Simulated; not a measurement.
Br+, 34 electrons, occupied as [Ar] 3d10 4s2 4p4. Calculated with a radial shooting solver on a logarithmic mesh with Libxc functionals: scalar-relativistic Kohn-Sham, BP86, spin-unpolarised, spherical densities, point nucleus.

X-ray form factor f0, the Fourier transform of the density (f0(0) = 34):

sin(theta)/lambda (1/angstrom)  f0 (electrons)
0.05                                    33.438
0.1                                     31.933
0.15                                    29.897
0.2                                     27.740
0.25                                    25.715
0.3                                     23.909
0.4                                     20.863
0.5                                     18.264
0.6                                     15.918
0.8                                     11.998
1                                        9.279
1.25                                     7.295
1.5                                      6.218
2                                        4.920

The run behind this took 0.1 s (wall time) on one thread (processor not recorded).
